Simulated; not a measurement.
Program: an electronic-structure code.

Input:

```yaml
crystal:
  periodic: [false, false, false]
  atoms:
    - { symbol: Sn, position_ang: [0.001767, 0.0, -0.158805] }
    - { symbol: H, position_ang: [0.004792, 0.0, 1.525258] }
    - { symbol: Cl, position_ang: [2.166068, 0.0, -1.010044] }
    - { symbol: Cl, position_ang: [-1.082432, 1.875883, -1.004237] }
    - { symbol: Cl, position_ang: [-1.082432, -1.875883, -1.004237] }
    - { symbol: F, position_ang: [-0.005363, 0.0, 4.444565] }
magnetization:
  spin_polarized: true
  initial_magnetization: 1
basis:
  gaussian: { orbitals: def2-SVP }
hamiltonian:
  xc: hf
neb:
  order_check: false
  images: 9
  f_tol: 0.05
  max_iterations: 8
  max_displacement: 0.5
  optimiser: fire
  final_atoms:
    - { symbol: Sn, position_ang: [0.69936702, 0.01858663, -0.14976416] }
    - { symbol: H, position_ang: [-1.10211948, -0.08576297, 3.0136288] }
    - { symbol: Cl, position_ang: [2.10467122, 0.00947823, -2.05190122] }
    - { symbol: Cl, position_ang: [-0.71572605, 1.88974772, -0.35368412] }
    - { symbol: Cl, position_ang: [-0.70975548, -1.86092598, -0.33026225] }
    - { symbol: F, position_ang: [-0.27403723, 0.02887637, 2.66448294] }
  initial_path: idpp
  relax_end_points: true
```

Launched with:

```bash
$ dft run input.yaml --threads 2 --pin off --max-ram 3072MiB --backend cpu --events-out ev --progress --plain --runs-dir out
```

Q: What happens when this is run?

A: The input was rejected before any iteration.

```
Error: invalid value for `basis.gaussian`: such a run doesn't read neb.relax_end_points; remove what it names
```

The run behind this (6 atoms in its input) lasted 0.02 s of wall time on 2 threads of Arm Neoverse V1. The host was shared, and the program was a development build.
